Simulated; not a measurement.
Reaction (ligand exchange at the Si–C bond): `[SiH3][SiH2]CS` + `N[SiH2]F` → `F[SiH2]N[SiH2][SiH3]` + CH₃SH

Isolated molecules relaxed with PBE0-D4/def2-TZVP; ΔE leaves out vibrations. CCSD(T)/CBS is the MP2 limit (def2-TZVPP, def2-QZVPP) plus CCSD(T) − MP2 in def2-TZVPP, frozen cores. This one scheme is used for every species. DFT in def2-TZVPP. Each species was taken in one conformer, which may not be the lowest.

```csv
level,ΔE (eV)
PBE0-D4,-0.51
HF/def2-TZVPP,-0.68
CCSD(T)/def2-TZVPP,-0.56
HF/def2-QZVPP,-0.69
```

**Question.** What does CCSD(T)/CBS give? (Best estimate.)

**Answer.** The program gave: -0.55 eV. The listed levels differ from it by 0.04, -0.13, -0.01, -0.14 eV.

Largest T1 diagnostic among the species: 0.012.

From PBE to PBE0 (25 % exact exchange), in def2-TZVPP and without D4, ΔE moves by −0.03 eV. In def2-TZVPP, CCSD(T) changes the Hartree–Fock value by +0.13 eV (the triples alone add +0.02 eV) and MP2 changes it by +0.13 eV.

CCSD(T)/CBS has its own doubt, a few kJ/mol and more with outer-core shells, so smaller differences from it don't rank the levels.

Wall times of runs on species here (6 to 13 atoms): PBE0-D4/def2-TZVPP single point (4 runs), 0.35 to 3.6 s each; CCSD(T)/def2-TZVPP single point (4 runs), 1.4 s to 4.4 min each. They ran on 2 to 4 threads of various Arm Neoverse and Intel Xeon processors (where recorded). Some hosts were shared, and the program was a development build.
